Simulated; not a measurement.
Results of a calculation; reference values are marked as such.
All-electron atom: Sg7+ in [Rn] 5f13. Code: a radial shooting solver on a logarithmic mesh with Libxc functionals. Model: Dirac Kohn-Sham, PBE, spin-unpolarised, spherical densities, finite nucleus; open shells fill j = l - 1/2 first; Fermi nuclear charge, rms radius 5.97 fm (estimated from 0.836 A^(1/3) + 0.57 fm).

Spin-orbit splittings of the eigenvalues, e(l+1/2) - e(l-1/2), with zeta = 2 splitting/(2l+1) and mean radii in bohr:

[
 {"shell": "2p", "occ.": "6", "splitting (eV)": "7971", "zeta (eV)": "5314", "<r> j=l-1/2": "0.03523", "<r> j=l+1/2": "0.04757"},
 {"shell": "3p", "occ.": "6", "splitting (eV)": "1903", "zeta (eV)": "1268", "<r> j=l-1/2": "0.1093", "<r> j=l+1/2": "0.1313"},
 {"shell": "3d", "occ.": "10", "splitting (eV)": "346.9", "zeta (eV)": "138.7", "<r> j=l-1/2": "0.1122", "<r> j=l+1/2": "0.1184"},
 {"shell": "4p", "occ.": "6", "splitting (eV)": "529.9", "zeta (eV)": "353.2", "<r> j=l-1/2": "0.2488", "<r> j=l+1/2": "0.2897"},
 {"shell": "4d", "occ.": "10", "splitting (eV)": "90.33", "zeta (eV)": "36.13", "<r> j=l-1/2": "0.2820", "<r> j=l+1/2": "0.2933"},
 {"shell": "4f", "occ.": "14", "splitting (eV)": "25.92", "zeta (eV)": "7.407", "<r> j=l-1/2": "0.2737", "<r> j=l+1/2": "0.2790"},
 {"shell": "5p", "occ.": "6", "splitting (eV)": "144.7", "zeta (eV)": "96.48", "<r> j=l-1/2": "0.5177", "<r> j=l+1/2": "0.6008"},
 {"shell": "5d", "occ.": "10", "splitting (eV)": "21.14", "zeta (eV)": "8.455", "<r> j=l-1/2": "0.6448", "<r> j=l+1/2": "0.6712"},
 {"shell": "5f", "occ.": "13", "splitting (eV)": "3.906", "zeta (eV)": "1.116", "<r> j=l-1/2": "0.8246", "<r> j=l+1/2": "0.8437"},
 {"shell": "6p", "occ.": "6", "splitting (eV)": "28.46", "zeta (eV)": "18.97", "<r> j=l-1/2": "1.139", "<r> j=l+1/2": "1.340"}
]

The run behind this took 0.25 s of wall time on one thread (processor not recorded).
